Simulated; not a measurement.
Two members of one family (Ti on a disiloxane), computed with an electronic-structure code in the gas phase. A negative affinity means that the extra electron isn't bound at that geometry and level; within about 0.2 eV of zero the sign isn't settled. Binding counts from free atoms in the multiplicity of their measured ground term, without zero-point energy. Sets without diffuse functions give affinities that are too small. Names give formal oxidation states. A dash marks a value that wasn't run or was left out as unsound. The structures are stationary points that may keep the symmetry of their start. Remarks come from the PBE and PBE0 runs and from stability tests at other levels; not every state was tested. A HOMO above zero means that the electron is unbound at that level and held by the basis, or that self-interaction error raises the level; the energy of removing that electron tells which. HOMO above LUMO (over both spins in singlets and doublets, within one spin in higher multiplets; at PBE or PBE0), or a gap under 0.15 eV within one spin, warns that the state may not be the lowest or that an electron is smeared out.

First: (OMe)2Ti(OSiH2)2O (singlet, charge 0, PBE-D4/def2-SVP geometry).

```xyz
20

Ti    0.206    0.204   -0.264
O    -1.111   -0.041   -1.427
C    -2.345   -0.433   -1.947
O     1.496    1.216   -0.978
C     1.940    1.924   -2.098
O    -0.434    0.934    1.282
Si   -0.520    0.385    2.863
O     0.143   -1.156    2.937
Si    0.888   -2.155    1.812
O     0.861   -1.399    0.317
H    -2.477   -0.037   -2.979
H    -3.183   -0.049   -1.322
H    -2.425   -1.542   -1.991
H     2.907    1.510   -2.463
H     2.105    2.995   -1.843
H     1.204    1.876   -2.934
H    -1.955    0.312    3.298
H     0.270    1.294    3.757
H     2.308   -2.392    2.238
H     0.122   -3.445    1.742
```

| level | HOMO (eV) | LUMO (eV) | gap (eV) | vertical IE (eV) | vertical EA (eV) | vertical triplet (eV) | binding per atom (eV) |
| --- | --- | --- | --- | --- | --- | --- | --- |
| PBE-D4/def2-SVP | -6.55 | -2.29 | 4.25 | – | – | – | 4.43 |
| PBE-D4/def2-TZVP | -6.71 | -2.41 | 4.30 | 8.91 | -0.33 | 4.74 | – |
| r2SCAN-D4/def2-TZVP | -7.06 | -2.34 | 4.72 | – | – | 4.85 | – |
| PBE0-D4/def2-SVP | -8.07 | -1.43 | 6.64 | – | – | – | 4.27 |
| PBE0-D4/def2-TZVP | -8.18 | -1.43 | 6.75 | 9.69 | 0.01 | 4.89 | 4.26 |

Metal–donor distances: 4 × O 1.77 to 1.83 Å. Remarks: gap within one spin near zero at PBE or PBE0 (+1 doublet), HOMO above zero (-1 doublet), gap within one spin near zero at PBE or PBE0 (triplet).

Second: (NMe2)2Ti(OSiH2)2O (singlet, charge 0, PBE-D4/def2-SVP geometry).

Cartesian coordinates in Å:
```
Ti -0.125 -0.068 -0.054
N 1.583 -0.005 0.776
C 2.446 1.131 1.015
C 2.123 -1.263 1.255
N -0.554 1.698 -0.573
C -1.289 2.603 0.289
C -0.243 2.220 -1.888
O -0.104 -1.265 -1.457
Si -0.918 -2.706 -1.724
O -1.956 -2.994 -0.435
Si -2.268 -2.218 1.022
O -1.356 -0.813 1.099
H 2.648 1.278 2.106
H 1.981 2.058 0.626
H 3.441 1.011 0.519
H 2.302 -1.248 2.359
H 1.425 -2.100 1.047
H 3.095 -1.514 0.763
H -1.522 2.115 1.258
H -2.257 2.920 -0.170
H -0.706 3.531 0.505
H -1.163 2.516 -2.448
H 0.413 3.122 -1.831
H 0.286 1.456 -2.497
H 0.064 -3.839 -1.808
H -1.730 -2.606 -2.981
H -1.886 -3.139 2.145
H -3.729 -1.881 1.082
```

**Question.** What does the change do? Estimate second minus first.

**Answer.** 
```json
{"level": "PBE-D4/def2-SVP", "Δ HOMO (eV)": "1.54", "Δ LUMO (eV)": "0.26", "Δ gap (eV)": "-1.28", "Δ vertical IE (eV)": "–", "Δ vertical EA (eV)": "–", "Δ vertical triplet (eV)": "–", "Δ binding per atom (eV)": "-0.16"}
{"level": "PBE-D4/def2-TZVP", "Δ HOMO (eV)": "1.57", "Δ LUMO (eV)": "0.27", "Δ gap (eV)": "-1.30", "Δ vertical IE (eV)": "-1.30", "Δ vertical EA (eV)": "-0.04", "Δ vertical triplet (eV)": "-1.32", "Δ binding per atom (eV)": "–"}
{"level": "r2SCAN-D4/def2-TZVP", "Δ HOMO (eV)": "1.68", "Δ LUMO (eV)": "0.27", "Δ gap (eV)": "-1.41", "Δ vertical IE (eV)": "–", "Δ vertical EA (eV)": "–", "Δ vertical triplet (eV)": "-1.49", "Δ binding per atom (eV)": "–"}
{"level": "PBE0-D4/def2-SVP", "Δ HOMO (eV)": "1.76", "Δ LUMO (eV)": "0.27", "Δ gap (eV)": "-1.49", "Δ vertical IE (eV)": "–", "Δ vertical EA (eV)": "–", "Δ vertical triplet (eV)": "–", "Δ binding per atom (eV)": "-0.13"}
{"level": "PBE0-D4/def2-TZVP", "Δ HOMO (eV)": "1.79", "Δ LUMO (eV)": "0.25", "Δ gap (eV)": "-1.54", "Δ vertical IE (eV)": "-1.82", "Δ vertical EA (eV)": "0.05", "Δ vertical triplet (eV)": "-1.68", "Δ binding per atom (eV)": "-0.14"}
```

Metal–donor distances: 2 × N 1.89 to 1.90 Å, 2 × O 1.84 Å. Remarks: gap within one spin near zero at PBE or PBE0 (+1 doublet), HOMO above zero (-1 doublet), gap within one spin near zero at PBE or PBE0 (-1 doublet), gap within one spin near zero at PBE or PBE0 (triplet).

Wall-clock times with 20 to 28 atoms in the input: PBE-D4/def2-SVP single point (2 runs), 1.9 to 4.1 s each; PBE0-D4/def2-SVP single point (2 runs), 3.7 to 4.9 s each; PBE-D4/def2-TZVP single point (8 runs), 3.1 to 13 s each; r2SCAN-D4/def2-TZVP single point (4 runs), 3.2 to 12 s each; PBE0-D4/def2-TZVP single point (8 runs), 2.3 to 29 s each; PBE-D4/def2-SVP relaxation (2 runs), 26 to 57 s each. They ran on one NVIDIA H100 GPU, with 2 threads of AMD EPYC 7R13. Launch command of the longest: `dft run in.yaml --threads 2 --pin off --events-out ev --progress --plain --max-ram 31744MiB --backend cuda --devices 0, --max-vram 18GiB`. The times give a sense of scale, and aren't a controlled comparison. The hosts and some GPUs were shared, and the program was a development build.
